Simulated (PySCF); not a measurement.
## Mayer bond orders and bond lengths

C₅H₅BF₂S₂.
Atom-mapped SMILES: `[CH3:1][S:2][c:3]1[cH:4][cH:5][c:6]([B:7]([F:8])[F:9])[s:10]1` (hydrogens: H11, H12, H13 on C1; H14 on C4; H15 on C5)

Geometry (PBE0-D3(BJ)/def2-SVP, Å), atoms numbered from 1 in this order:
```
atom  x, y, z in Å
C1    -2.9581    0.9871    0.3762
S2    -2.4993   -0.6564   -0.1995
C3    -0.7618   -0.5765   -0.1468
C4     0.0873   -1.6170   -0.4908
C5     1.4431   -1.2615   -0.3551
C6     1.6456    0.0336    0.0893
B7     2.9725    0.7426    0.3484
F8     4.1254    0.1264    0.1396
F9     3.0227    1.9888    0.7924
S10    0.1223    0.8201    0.3396
H11   -4.0559    1.0105    0.3818
H12   -2.5885    1.1689    1.3963
H13   -2.5850    1.7666   -0.3043
H14   -0.2699   -2.5914   -0.8251
H15    2.2740   -1.9343   -0.5750
```

Bond orders from the PBE0/pcSseg-1 density (PySCF). One conformer (not necessarily the lowest) at the PBE0-D3(BJ)/def2-SVP geometry, without solvent, vibrations or thermal averaging.

**Question.** Where do the orders between heavy atoms depart from those drawn in the SMILES?

**Answer.** The largest departure is 0.390, at C6–S10 (drawn aromatic, 1.110), counting aromatic bonds as 1.5. The bonds drawn aromatic range from 1.11 to 1.50.

**Question.** Set the Mayer orders of the bonds between heavy atoms beside their lengths.

**Answer.** 
```tsv
bond	drawn as	length (Å)	Mayer order
C1–S2	single	1.801	1.000
S2–C3	single	1.740	1.042
C3–C4	aromatic	1.386	1.427
C4–C5	aromatic	1.408	1.346
C5–C6	aromatic	1.384	1.497
C6–B7	single	1.527	0.961
B7–F8	single	1.324	1.110
B7–F9	single	1.324	1.102
C6–S10	aromatic	1.732	1.110
S10–C3	aromatic	1.723	1.151
```

By pair of heavy elements: C–S: lowest C1–S2 (1.000, 1.801 Å), highest S10–C3 (1.151, 1.723 Å). C–C: lowest C4–C5 (1.346, 1.408 Å), highest C5–C6 (1.497, 1.384 Å). B–F: all 2 within 0.02 of one another (1.102 to 1.110).

**Question.** And the bonds to hydrogen?

**Answer.** C–H: 0.94 to 0.97 (5 bonds).

**Question.** Sum the orders of all bonds at each heavy atom with more than one neighbour and set the sums beside the valence in the SMILES.

**Answer.** C1 3.821 (drawn 4), S2 2.042 (drawn 2), C3 3.620 (drawn 4), C4 3.747 (drawn 4), C5 3.816 (drawn 4), C6 3.568 (drawn 4), B7 3.173 (drawn 3), S10 2.261 (drawn 2). Orders between atoms that aren't bonded are not in these sums.

The Mayer order sums products of elements of PS (density times overlap matrix) between the two atoms' basis functions, so it depends on the basis set.

The PBE0/pcSseg-1 NMR shielding run behind this (15 atoms in its input) needed 91 s on one thread of Arm Neoverse N1, with a peak memory of 1.2 GiB. The host was shared with other jobs, which can slow a run.
